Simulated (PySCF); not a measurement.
Isomers of CH3B2N. Isolated molecules, 0 K electronic values unless said otherwise. One relaxed conformer stands for each flexible species; it need not be the lowest. Strings in code marks are SMILES. Quantity: electronic energy of isomers of CH3B2N relative to `B=NB=C` (B–N–B–C torsion 3°). Level 1: PBE-D3(BJ)/def2-TZVP // PBE0-D3(BJ)/def2-TZVP (PySCF). Level 2: ωB97X-D3(BJ)/def2-TZVP // PBE0-D3(BJ)/def2-TZVP (PySCF).

```
case                                  level 1 (kcal/mol)  level 2 (kcal/mol)
------------------------------------  ------------------  ------------------
`B=C=BN` (C–B–N–H torsion 75°)                      16.3                18.7
`C=BB=N` (C–B–B–N torsion 20°)                      22.4                22.8
`BBC#N` (H–B–B–C torsion 91°)                       37.3                30.6
`NB1B=C1` (H–N–B–C torsion 180°)                    37.6                40.5
`[H]/B=C/N=B` (B–C–N–B torsion 180°)                42.8                43.8
`BB=C=N` (H–B–B–C torsion 105°)                     63.1            withheld
`NC1=BB1` (H–N–C–B torsion 178°)                    64.1                69.5
```

**Question.** Fit level 2 = a + b·x to the 6 complete rows by least squares, with x = level 1 in kcal/mol. Give a, b and the rms residual, and predict the withheld value.

**Answer.** Means of the 6 rows: x̄ = 36.75, ȳ = 37.65 kcal/mol. Σ(x − x̄)² = 1409.8 and Σ(x − x̄)(y − ȳ) = 1507.5, so b = 1.069 and a = ȳ − b·x̄ = -1.64 kcal/mol. The rms residual is 3.60 kcal/mol. At x = 63.1 the line gives 65.8 kcal/mol. The run for `BB=C=N` (H–B–B–C torsion 105°) gave 69.4 kcal/mol, so the line is off by 3.6 kcal/mol, within twice the rms residual.

Codes: PySCF.
